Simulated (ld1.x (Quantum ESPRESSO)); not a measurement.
# Zr (Z = 40): ultrasoft pseudisation with LDA (PZ), scalar-relativistic reference atom.

Input for ld1.x (Quantum ESPRESSO) 7.5:

```
&input
   title='Zr', zed=40., rel=1, dft='PZ', iswitch=3,
   config='[Kr] 4d1 5s0 5p0',
   nld=3, rlderiv=3.05, eminld=-6.0, emaxld=5.0, deld=0.02
 /
 &inputp
   pseudotype=3, tm=.true., lloc=-2, rcloc=2.20,
   nlcc=.true.,
   file_pseudopw='Zr.UPF', file_wfcaegen='ae.wfc', file_wfcncgen='nc.wfc', file_beta='beta', file_chi='chi', file_wfcusgen='us.wfc'
 /
6
5S  1  0   0.00   0.00  2.05  2.80  0.0
5S  1  0   0.00  -0.75  2.05  2.80  0.0
4P  2  1   6.00   0.00  2.15  2.70  0.0
5P  3  1   0.00   0.00  2.15  2.70  0.0
4D  3  2   1.00   0.00  0.65  0.65  0.0
4D  3  2   0.00  -1.20  0.65  0.65  0.0
 &test
   configts(1)='4p6 4d1 5s0 5p0'
 /
```

Command:

```bash
ld1.x < Zr.in > Zr.out
```

Resulting log (shortened: banner, matrices, multipoles, cross overlaps and the repeated all-electron block are left out):

```
[... start of the log left out ...]
      Wfc   5S  rcut= 2.036  Using Troullier-Martins method
      Wfc-us  5S rcutus= 2.818  Estimated cut-off energy=     7.60 Ry

      Wfc   4P  rcut= 2.141  Using Troullier-Martins method
      Wfc-us  4P rcutus= 2.681  Estimated cut-off energy=    12.42 Ry

      Wfc   5P  rcut= 2.141  Using Troullier-Martins method
      Wfc-us  5P rcutus= 2.681  Estimated cut-off energy=     9.87 Ry

      Wfc   4D  rcut= 0.645  Using Troullier-Martins method

      Wfc   4D  rcut= 0.645  Using Troullier-Martins method

       Warning: n=2, l=1 expected 0 nodes, found 1
       Setting wfc to zero for this iteration
       (This warning will only be printed once per wavefunction)

       Zero norm: self consistency problem; state:  1 (l=  1, j=0.0)

       Warning: n=3, l=2 expected 0 nodes, found 2
       Setting wfc to zero for this iteration
       (This warning will only be printed once per wavefunction)

       Zero norm: self consistency problem; state:  2 (l=  2, j=0.0)

     ------------------- End of pseudopotential generation -------------------

     Computing logarithmic derivative in   3.05687
       Zero norm: self consistency problem; state:  2 (l=  2, j=0.0)

 %%%%%%%%%%%%%%%%%%%%%%%%%%%%%%%%%%%%%%%%%%%%%%%%%%%%%%%%%%%%%%%%%%%%%%%%%%%%%%
     Error in routine chargeps (1):
     negative rho
 %%%%%%%%%%%%%%%%%%%%%%%%%%%%%%%%%%%%%%%%%%%%%%%%%%%%%%%%%%%%%%%%%%%%%%%%%%%%%%

     stopping ...
```

The run stopped because the pseudo-density turned negative during the self-consistent test, most likely because a state had been found with a wrong node count and its wave set to zero before.

The run took about 0.75 s on one core of a shared server CPU.
